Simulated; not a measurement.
At4+, 81 electrons, occupied as [Hg] 6p0.75 5f0.25 (fractional occupations, a model configuration). All-electron calculation, Dirac Kohn-Sham, PBE, spin-unpolarised, spherical densities, point nucleus; open shells are shared between the two j in proportion to 2j + 1. Program: a radial shooting solver on a logarithmic mesh with Libxc functionals.

Unscreened Slater integrals over Kohn-Sham orbitals (hartree). Large and small components are both included.

integral            value
F0(5f7/2,5f7/2)   0.38765
F2(5f7/2,5f7/2)   0.19142
F4(5f7/2,5f7/2)   0.12243
F6(5f7/2,5f7/2)  0.088796
F0(5f7/2,5f5/2)   0.39027
F2(5f7/2,5f5/2)   0.19245
F4(5f7/2,5f5/2)   0.12304
G2(5f7/2,5f5/2)   0.19239
G4(5f7/2,5f5/2)   0.12300
G6(5f7/2,5f5/2)  0.089196
F0(5f7/2,6p3/2)   0.39367
F2(5f7/2,6p3/2)   0.20121
G2(5f7/2,6p3/2)   0.17480
G4(5f7/2,6p3/2)   0.12220
F0(5f7/2,6p1/2)   0.41178
G4(5f7/2,6p1/2)   0.12929
F0(5f5/2,5f5/2)   0.39296
F2(5f5/2,5f5/2)   0.19357
F4(5f5/2,5f5/2)   0.12371
F0(5f5/2,6p3/2)   0.39618
F2(5f5/2,6p3/2)   0.20189
G2(5f5/2,6p3/2)   0.17438
G4(5f5/2,6p3/2)   0.12210
F0(5f5/2,6p1/2)   0.41475
G2(5f5/2,6p1/2)   0.18768
F0(6p3/2,6p3/2)   0.40294
F2(6p3/2,6p3/2)   0.22260
F0(6p3/2,6p1/2)   0.42028
G2(6p3/2,6p1/2)   0.22411
F0(6p1/2,6p1/2)   0.44141

Timing: the calculation behind this needed 0.22 s of wall time on one thread (processor not recorded).
